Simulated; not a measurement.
The numbers below are computed, except where a source is named.
The fermium ion Fm+ inside a hard spherical wall (all orbitals vanish at R), configuration held at [Rn] 5f12 7s1 and not refilled when levels cross. Level of theory: scalar-relativistic Kohn-Sham, PBE, spin-polarised, spherical densities, point nucleus; open shells are filled with parallel spins first (spin-orbit coupling, left out, can overturn this in heavy ions) (a radial shooting solver on a logarithmic mesh with Libxc functionals). Eigenvalues in eV for spin up, with the zero of energy where the potential of the charges vanishes at infinity; a dash marks a level that is unbound or too diffuse for the functional's potential to be trusted. A positive occupied level is held by the wall or, in an anion where self-interaction has pushed it up, behind a barrier. The pressure on the wall is -dE/dV.

\begin{tabular}{lrrrrrrrrr}
R (bohr) & E (hartree) & kinetic (hartree) & e(6s) & e(6p) & e(5f) & e(7s) & e(6d, empty) & e(7p, empty) & pressure (GPa) \\ \hline
free & -34733.4336 & 42689.809 & -67.412 & -32.125 & -12.323 & -9.937 & -6.564 & -5.404 & 0 \\
12 & -34733.4336 & 42689.809 & -67.411 & -32.125 & -12.322 & -9.937 & -6.563 & -5.389 & 0.000188 \\
8 & -34733.4314 & 42689.833 & -67.317 & -32.033 & -12.229 & -9.827 & -6.438 & -4.840 & 0.103 \\
7 & -34733.4259 & 42689.880 & -67.163 & -31.887 & -12.077 & -9.600 & -6.230 & -4.104 & 0.459 \\
5 & -34733.3426 & 42690.370 & -66.026 & -30.843 & -10.930 & -7.012 & -4.442 & 1.707 & 10.8 \\
4 & -34733.0786 & 42691.752 & -63.894 & -28.895 & -8.662 & -0.676 & -0.791 & 13.019 & 77.0 \\
3.5 & -34732.6536 & 42693.928 & -61.346 & -26.419 & -5.828 & 7.535 & 3.637 & 25.986 & 249 \\
2.5 & -34728.1410 & 42714.830 & -45.020 & -7.528 & 12.931 & 65.711 & 33.650 & 104.52 & 4320 \\
2 & -34716.2768 & 42763.431 & -15.665 & 30.740 & 43.309 & 170.53 & 88.813 & 232.00 & 25500 \\
\end{tabular}

Timing: 9 timed runs behind this took 0.33 to 0.41 s of wall time each (median 0.37 s), on one thread (processor not recorded).
